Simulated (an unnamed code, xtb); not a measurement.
PBE against CCSD(T) for AsH5, multiplicity 1. Each level is taken at its own relaxed geometries (xtb for GFN1-xTB, GFN2-xTB; the unnamed code for the rest; where no basis is named, def2-TZVP; correlated levels with the program's default frozen cores; DFT functionals carry a dispersion term only where D3 is named).

The structure compared is the lowest at CCSD(T) among those that both levels reach and that pass the checks made (modes over 15 cm⁻¹, clear bonding, no singlet with degenerate open orbitals and, where defined, T1 under 0.022 for singlets or 0.03 for open shells and <S²> within 0.1 of the pure value). Its geometry at CCSD(T):

```xyz
6

As     0.0000     0.0000     0.0000
H      1.5265     0.0000     0.0000
H      0.0001     1.4606    -0.6387
H     -0.7634     0.5296     1.2111
H     -0.7634    -0.5296    -1.2111
H      0.0001    -1.4606     0.6387
```
Charge 0, spin multiplicity 1.

```json
[
 {"quantity": "C4v saddle (square pyramidal; mode on H atoms) above the D3h minimum (kcal/mol)", "GFN1-xTB": "3.5", "GFN2-xTB": "1.1", "HF/STO-3G": "3.6", "HF": "3.3", "PBE": "1.4", "r2SCAN": "1.6", "MP2/6-31G*": "1.9", "CCSD(T)": "1.7", "PBE − CCSD(T)": "-0.3"},
 {"quantity": "shortest As–H bond (Å)", "GFN1-xTB": "1.456", "GFN2-xTB": "1.479", "HF/STO-3G": "1.483", "HF": "1.510", "PBE": "1.546", "r2SCAN": "1.529", "MP2/6-31G*": "1.531", "CCSD(T)": "1.526", "PBE − CCSD(T)": "+0.019"},
 {"quantity": "longest As–H bond (Å)", "GFN1-xTB": "1.621", "GFN2-xTB": "1.628", "HF/STO-3G": "1.519", "HF": "1.594", "PBE": "1.616", "r2SCAN": "1.604", "MP2/6-31G*": "1.603", "CCSD(T)": "1.594", "PBE − CCSD(T)": "+0.022"},
 {"quantity": "highest mode (cm⁻¹)", "GFN1-xTB": "2220", "GFN2-xTB": "1995", "HF/STO-3G": "2650", "HF": "2311", "PBE": "2046", "r2SCAN": "2123", "MP2/6-31G*": "2196", "CCSD(T)": "2171", "PBE − CCSD(T)": "-125"},
 {"quantity": "harmonic zero-point energy (kcal/mol)", "GFN1-xTB": "22.86", "GFN2-xTB": "21.11", "HF/STO-3G": "31.22", "HF": "25.59", "PBE": "22.55", "r2SCAN": "23.42", "MP2/6-31G*": "24.53", "CCSD(T)": "24.15", "PBE − CCSD(T)": "-1.60"}
]
```

Energy differences are electronic, without zero-point terms. The ab initio and DFT runs are restricted. Only some starts were tried; other isomers or loose complexes may lie lower. Modes are matched by rank, not by symmetry. 

CCSD(T) is a level with limits of its own, so these are differences from it and not errors. Atoms up to krypton are treated without relativity. Differences are taken before rounding.
Bonds are judged by distance (1.2 times the sum of covalent radii, 1.32 for bridging hydrogen, 1.5 where pieces are held stiffly; atoms across a flat four-ring of two O, N, S or halogen bridges, and doubly bridged s-block atoms, are not joined).
